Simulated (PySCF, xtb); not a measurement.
Al2(mu-NH2)2(Me)4 (C₄H₁₆Al₂N₂), SMILES [CH3][Al]([CH3])[NH2].[CH3][Al]([CH3])[NH2] (of the two monomers; the molecule is their bridged dimer), neutral, multiplicity 1.

GFN2-xTB (xtb 6.7.1) at its own geometry gives an orbital gap of 6.28 eV and a dipole moment of 0.05 D.

The structure is a stationary point at ωB97X-D3(BJ)/def2-SVP. The isomer is the one that the SMILES or the coordinates give; other isomers of the formula were not compared. Other conformers were not sampled.

**Question.** What does PySCF with HF/def2-SVP give? (The exact figures need the calculation; the answer reports its results.)

**Answer.** gap 13.91 eV (levels -10.41 and 3.50 eV), dipole 0.00 D.
